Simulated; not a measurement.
Consider the substitution at a C–C bond: `BNC[CH2][AlH2]` + H₂S → `BNCS` + `[CH3][AlH2]`.

Gas-phase electronic energies from the program, PBE0-D4/def2-TZVP geometries. CCSD(T)/CBS adds triple-zeta CCSD(T) − MP2 to the extrapolated MP2 energy (def2 sets, frozen cores). This one scheme is used for every species. DFT in def2-TZVPP. B3LYP here is the variant with VWN-RPA as its local correlation; programs differ in this. One conformer a species, not always the lowest. Close contacts that the SMILES don't draw, and that count in the energies: Al···N 2.27 Å in `BNC[CH2][AlH2]`.

`BNC[CH2][AlH2]`:

```xyz
14

B     0.070   -0.729    1.784
N    -0.575   -0.515    0.550
C    -0.057   -0.895   -0.790
C     0.158    0.388   -1.592
Al    0.229    1.539    0.023
H     1.163   -1.207    1.781
H    -0.499   -0.403    2.781
H    -1.557   -0.268    0.551
H    -0.748   -1.612   -1.243
H     0.887   -1.412   -0.612
H    -0.704    0.614   -2.226
H     1.038    0.330   -2.232
H     1.579    1.652    0.863
H    -0.983    2.518    0.362
```

H₂S:

Z-matrix (Å, degrees):
```
S
H 1 1.341
H 1 1.341 2 92.3
```

`BNCS`:

Z-matrix (Å, degrees):
```
C
N 1 1.434
S 1 1.820 2 115.2
H 1 1.090 2 108.4 3 -117.6
H 1 1.091 2 111.6 3 123.5
B 2 1.387 1 126.2 3 112.2
H 2 1.009 1 114.0 3 -65.4
H 3 1.342 1 96.8 2 80.7
H 6 1.198 2 118.6 1 1.0
H 6 1.195 2 118.8 1 -179.5
```

`[CH3][AlH2]`:

Z-matrix (Å, degrees):
```
C
Al 1 1.950
H 1 1.093 2 112.5
H 1 1.093 2 112.6 3 123.1
H 1 1.097 2 109.5 3 -118.4
H 2 1.590 1 120.6 3 29.8
H 2 1.590 1 120.6 3 -151.5
```

CCSD(T)/CBS gives +0.24 eV.

(1) Another level gave +0.25 eV. Which?
A. B3LYP/def2-TZVPP
B. CCSD(T)/def2-TZVPP
C. B3LYP-D4/def2-TZVPP
D. HF/def2-TZVPP

Largest T1 diagnostic among the species: 0.013.

## Answers

(1) B. CCSD(T)/def2-TZVPP 0.25, B3LYP-D4 0.14, HF/def2-TZVPP 0.09, B3LYP 0.04 eV.

From PBE to PBE0 (25 % exact exchange), in def2-TZVPP and without D4, ΔE moves by +0.06 eV. In def2-TZVPP, CCSD(T) changes the Hartree–Fock value by +0.17 eV (the triples alone add +0.01 eV) and MP2 changes it by +0.16 eV.

CCSD(T)/CBS has its own doubt, a few kJ/mol and more with outer-core shells, so smaller differences from it don't rank the levels.

Wall-clock times of runs on species here (3 to 14 atoms): PBE0-D4/def2-TZVPP single point (4 runs), 0.25 to 4.1 s each on 2 to 4 threads; B3LYP-D4/def2-TZVPP single point (4 runs), 0.25 to 6.5 s each on 2 to 4 threads; PBE0-D4/def2-TZVP relaxation (4 runs), 0.6 to 46 s each on 2 to 4 threads; PBE0-D4/def2-TZVP vibrational analysis (3 runs), 2.9 s to 2.9 min each on 2 threads; CCSD(T)/def2-TZVPP single point (4 runs), 0.3 s to 3.8 min each on 2 to 4 threads. They ran on Arm Neoverse V1 or Intel Xeon Platinum 8375C (where recorded). Some hosts were shared, and the program was a development build.
